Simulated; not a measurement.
C3H12FN3Ti, SMILES `C[NH][Ti]([F])([NH]C)[NH]C`. The species carries charge 0 and has multiplicity 1. Geometry: relaxed with PBE0-D4/def2-TZVP. It is one conformer, not always the lowest.

```xyz
20

C     1.032   -1.373   -1.979
N     0.099   -0.485   -1.325
Ti   -0.148   -0.411    0.538
F    -0.219   -2.048    1.274
N     1.268    0.607    1.240
C     2.270    1.455    0.640
N    -1.734    0.562    0.814
C    -3.053   -0.003    0.642
H     0.532   -2.101   -2.630
H     1.593   -1.945   -1.234
H     1.768   -0.828   -2.584
H    -0.468    0.042   -1.975
H     1.436    0.476    2.233
H     2.086    1.531   -0.432
H     2.250    2.472    1.053
H     3.286    1.062    0.778
H    -1.752    1.503    1.180
H    -3.645    0.548   -0.099
H    -2.977   -1.035    0.287
H    -3.624   -0.029    1.579
```

**Question.** What is the dipole moment at ωB97M-V/def2-TZVPP? (Best estimate.)

**Answer.** Computed: 2.33 D, with components (0.01, 2.14, -0.93) D in this frame, pointing from negative to positive charge.

**Question.** And with PBE, r2SCAN, B3LYP? (Estimate.)

**Answer.** The calculation gave: PBE 2.35 D, r2SCAN 2.38 D, B3LYP 2.41 D.

**Question.** Give the Mulliken charges with ωB97M-V, PBE, r2SCAN in def2-TZVPP. (Best estimate.)

**Answer.** Computed: 
```csv
atom,ωB97M-V,PBE,r2SCAN
C1,-0.22,-0.16,-0.01
N2,-0.35,-0.34,-0.41
Ti3,0.78,0.65,0.84
F4,-0.39,-0.37,-0.41
N5,-0.35,-0.33,-0.40
C6,-0.22,-0.17,-0.03
N7,-0.34,-0.33,-0.41
C8,-0.22,-0.16,-0.01
H9,0.12,0.09,0.05
H10,0.10,0.09,0.04
H11,0.11,0.09,0.05
H12,0.10,0.13,0.14
H13,0.10,0.13,0.13
H14,0.10,0.08,0.04
H15,0.12,0.09,0.05
H16,0.12,0.09,0.05
H17,0.10,0.13,0.13
H18,0.11,0.09,0.05
H19,0.10,0.09,0.04
H20,0.12,0.09,0.05
```

B3LYP here is the variant with VWN-RPA as its local correlation; programs differ in this.

Wall times of runs on this molecule (20 atoms): PBE0-D4/def2-TZVPP single point, 2.4 s; B97M-V/def2-TZVPP single point, 3.3 s; wB97M-V/def2-TZVPP single point, 4.1 s; PBE0-D4/def2-TZVP relaxation, 14 s. They ran on one NVIDIA H100 GPU, with 4 threads of AMD EPYC 7R13. The hosts and some GPUs were shared with other jobs. The program was a development build.
